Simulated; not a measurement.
Values are calculated unless marked as measured or tabulated.
B3+, 2 electrons, occupied as [He]. Level of theory: scalar-relativistic Kohn-Sham, Wu-Cohen GGA, spin-polarised, spherical densities, finite nucleus; Fermi nuclear charge, rms radius 2.406 fm (a radial shooting solver on a logarithmic mesh with Libxc functionals).

Radial electron density D(r) = 4 pi r^2 rho(r):

r (bohr),D(r) (e/bohr)
0.02018,0.2925
0.02169,0.3327
0.02349,0.3834
0.02545,0.4412
0.02735,0.4999
0.02963,0.5733
0.03209,0.6563
0.03449,0.7400
0.03736,0.8438
0.04015,0.9476
0.04349,1.075
0.04712,1.217
0.05063,1.357
0.05485,1.527
0.05942,1.713
0.06386,1.893
0.06917,2.107
0.07494,2.335
0.08053,2.552
0.08724,2.802
0.09375,3.035
0.1016,3.299
0.11,3.563
0.1182,3.797
0.1281,4.048
0.1387,4.282
0.1491,4.473
0.1615,4.655
0.1736,4.787
0.188,4.890
0.2037,4.940
0.2189,4.937
0.2371,4.874
0.2569,4.748
0.2761,4.579
0.2991,4.335
0.324,4.035
0.3482,3.725
0.3771,3.346
0.4053,2.985
0.4391,2.573
0.4756,2.165
0.5111,1.813
0.5537,1.449
0.5998,1.124
0.6446,0.8706
0.6983,0.6343
0.7564,0.4454
0.8129,0.3132
0.8806,0.2032
0.9464,0.1322
1.025,0.07816
1.111,0.04372
1.193,0.02463
1.293,0.01225

D(r) has 1 maximum, at r = 0.210 bohr.

Timing: the run behind this needed 0.07 s of wall time on one thread (processor not recorded).
